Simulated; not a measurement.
Program: an electronic-structure code.

input.yaml

```yaml
crystal:
  periodic: [false, false, false]
  atoms:
    - { symbol: Si, position_ang: [-0.497819, -0.098298, 0.420618] }
    - { symbol: "N", position_ang: [1.052615, 0.559796, -0.111295] }
    - { symbol: H, position_ang: [-1.381702, -0.33603, -0.761857] }
    - { symbol: H, position_ang: [-0.146205, -1.381892, 1.108536] }
    - { symbol: "N", position_ang: [-1.380024, 1.07261, 1.379408] }
    - { symbol: H, position_ang: [1.320533, -0.843023, -1.456385] }
    - { symbol: O, position_ang: [1.141587, -1.690001, -1.90935] }
    - { symbol: H, position_ang: [1.032162, 1.549685, -0.352709] }
    - { symbol: H, position_ang: [1.81973, 0.407999, 0.541236] }
    - { symbol: H, position_ang: [-1.065331, 1.229999, 2.333725] }
    - { symbol: H, position_ang: [-2.391122, 0.961181, 1.385781] }
    - { symbol: H, position_ang: [0.495578, -1.431925, -2.577609] }
basis:
  gaussian: { orbitals: cc-pVDZ }
hamiltonian:
  xc: pbe0
  dispersion: d4
neb:
  order_check: false
  images: 7
  f_tol: 0.05
  max_iterations: 8
  final_atoms:
    - { symbol: Si, position: [-0.91981256, -0.95353905, 0.08097466] }
    - { symbol: "N", position: [2.20708946, 0.81077357, -0.05542982] }
    - { symbol: H, position: [-2.25421885, -1.62576929, -0.04680868] }
    - { symbol: H, position: [-0.04197738, -1.67934085, 1.0496166] }
    - { symbol: "N", position: [-1.28464823, 0.70095161, 0.46528955] }
    - { symbol: H, position: [1.73357195, 0.13071239, -0.65543345] }
    - { symbol: O, position: [-0.02302703, -1.05572449, -1.34951684] }
    - { symbol: H, position: [1.62864479, 1.6507199, -0.08745544] }
    - { symbol: H, position: [2.11372711, 0.44546663, 0.89293984] }
    - { symbol: H, position: [-0.55437515, 1.27009852, 0.88337666] }
    - { symbol: H, position: [-2.17781624, 0.89000758, 0.91106806] }
    - { symbol: H, position: [-0.42715588, -0.58425551, -2.08852214] }
  initial_path: idpp
```

Launched with:

```bash
$ dft run input.yaml --threads 2 --pin off --max-ram 3072MiB --backend cpu --events-out ev --progress --plain --runs-dir out
```

Question: Does this input run?

Answer: The program refused the input.

```
Error: 12 input errors — fix all and re-run
  1. invalid value for `neb.final_atoms`: atom 0 takes position alone, and under basis.gaussian position_ang alone
  2. invalid value for `neb.final_atoms`: atom 1 takes position alone, and under basis.gaussian position_ang alone
  3. invalid value for `neb.final_atoms`: atom 2 takes position alone, and under basis.gaussian position_ang alone
  4. invalid value for `neb.final_atoms`: atom 3 takes position alone, and under basis.gaussian position_ang alone
  5. invalid value for `neb.final_atoms`: atom 4 takes position alone, and under basis.gaussian position_ang alone
  6. invalid value for `neb.final_atoms`: atom 5 takes position alone, and under basis.gaussian position_ang alone
  7. invalid value for `neb.final_atoms`: atom 6 takes position alone, and under basis.gaussian position_ang alone
  8. invalid value for `neb.final_atoms`: atom 7 takes position alone, and under basis.gaussian position_ang alone
  9. invalid value for `neb.final_atoms`: atom 8 takes position alone, and under basis.gaussian position_ang alone
 10. invalid value for `neb.final_atoms`: atom 9 takes position alone, and under basis.gaussian position_ang alone
 11. invalid value for `neb.final_atoms`: atom 10 takes position alone, and under basis.gaussian position_ang alone
 12. invalid value for `neb.final_atoms`: atom 11 takes position alone, and under basis.gaussian position_ang alone
```

The PBE0-D4/cc-pVDZ path search behind this (12 atoms in its input) lasted 0.02 s of wall time on 2 threads of AMD EPYC 9R45 (Zen 5). The host was shared, and the program was a development build.
